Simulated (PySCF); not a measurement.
Compound: C₄H₁₄AsPSi.
Numbering: `[CH3:1][SiH:2]([CH3:3])[PH:4][As:5]([CH3:6])[CH3:7]` (hydrogens: H8, H9, H10 on C1; H11 on Si2; H12, H13, H14 on C3; H15 on P4; H16, H17, H18 on C6; H19, H20, H21 on C7)

Structure used (PBE0-D3(BJ)/def2-SVP), in Å, numbered top down from 1:
```
atom  x, y, z in Å
C1    -1.2676    1.8988   -0.7192
Si2   -1.7755    0.1367   -0.2981
C3    -3.3307    0.1192    0.7603
P4    -0.0984   -0.8321    0.8903
As5    1.5367   -0.7492   -0.7952
C6     2.4503    0.8337   -0.0586
C7     2.7154   -2.0966    0.0262
H8    -0.3983    1.9098   -1.3951
H9    -1.0084    2.4641    0.1897
H10   -2.0917    2.4251   -1.2265
H11   -2.0273   -0.6187   -1.5678
H12   -4.1683    0.6026    0.2316
H13   -3.6331   -0.9111    1.0038
H14   -3.1636    0.6569    1.7064
H15   -0.5291   -2.1586    0.5665
H16    3.4192    0.9487   -0.5676
H17    2.6132    0.7365    1.0245
H18    1.8491    1.7331   -0.2542
H19    3.6940   -2.0576   -0.4765
H20    2.8485   -1.9163    1.1028
H21    2.2865   -3.0973   -0.1261
```

All values: PBE0/pcSseg-1 (PySCF, non-relativistic), on one gas-phase PBE0-D3(BJ)/def2-SVP geometry that isn't relaxed in the solvent. The solvent is an IEF-PCM continuum (van der Waals radii × 1.2). The model holds no explicit solvent molecules, cavitation or dispersion. Spin–orbit coupling is left out although an atom past zinc is present.

| run | E − E(gas) (kcal/mol) | HOMO (eV) | HOMO–LUMO gap (eV) | dipole (D) |
| --- | --- | --- | --- | --- |
| gas | 0.00 | -6.26 | 6.15 | 0.49 |
| P | -2.49 | -6.29 | 6.22 | 0.64 |
| Q | -3.49 | -6.33 | 6.25 | 0.70 |

**Question.** The runs were made in chloroform and methanol. Which run belongs to which solvent?

**Answer.** P = chloroform, Q = methanol. The dielectric constants are 4.711 (chloroform), 32.61 (methanol), and the energy falls further as ε rises. In this model the ground state sees the solvent through ε alone.

**Question.** How constant is the ratio of the lowering to (ε − 1)/(2ε + 1)?

**Answer.** 
```csv
solvent,(ε − 1)/(2ε + 1),E − E(gas) (kcal/mol),ratio (kcal/mol),polarisation term (kcal/mol)
chloroform,0.356,-2.49,-7.0,-2.70
methanol,0.477,-3.49,-7.3,-3.92
```

The ratio changes by +4.5 % in size from chloroform to methanol. The polarisation term is half the interaction of the solute with the induced surface charges.

Timing: 3 timed runs behind this (PBE0/pcSseg-1 NMR shielding; inputs of 21 atoms) needed 40 to 45 s of wall time each, on one thread of Arm Neoverse V2. The hosts were shared, so the times are rough.
